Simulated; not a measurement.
Cf8+, 90 electrons, occupied as [Rn] 5f4. Method: scalar-relativistic Kohn-Sham, PBE, spin-polarised, spherical densities, finite nucleus; open shells are filled with parallel spins first (spin-orbit coupling, left out, can overturn this in heavy ions); Fermi nuclear charge, rms radius 5.84 fm (estimated from 0.836 A^(1/3) + 0.57 fm); computed with a radial shooting solver on a logarithmic mesh with Libxc functionals.

Radial electron density D(r) = 4 pi r^2 rho(r):

```
   r/bohr * D(r) (the largest magnitude, 196, reaches the edge; | marks zero)
  0.00144 |            *
 0.001921 |                 *
 0.002582 |                       *
 0.003472 |                             *
  0.00463 |                                   *
 0.006225 |                                       *
  0.00837 |                                       *
  0.01125 |                                     *
  0.01501 |                                  *
  0.02018 |                                     *
  0.02713 |                                              *
  0.03648 |                                                      *
  0.04865 |                                                  *
  0.06541 |                                           *
  0.08794 |                                                *
   0.1182 |                                                    *
   0.1577 |                                      *
    0.212 |                                  *
    0.285 |                                      *
   0.3802 |                       *
   0.5111 |             *
   0.6872 |           *
   0.9239 |      *
    1.232 |   *
    1.657 | *
    2.228 *
    2.995 *
    3.994 *
```

D(r) has 4 maxima, at r = 0.00754, 0.0386, 0.108, 0.263 bohr, and minima at 0.0156, 0.0681, 0.190 bohr, inside which lie 1.82, 10.75, 30.16 electrons.

The run behind this needed 0.34 s on one thread (processor not recorded).
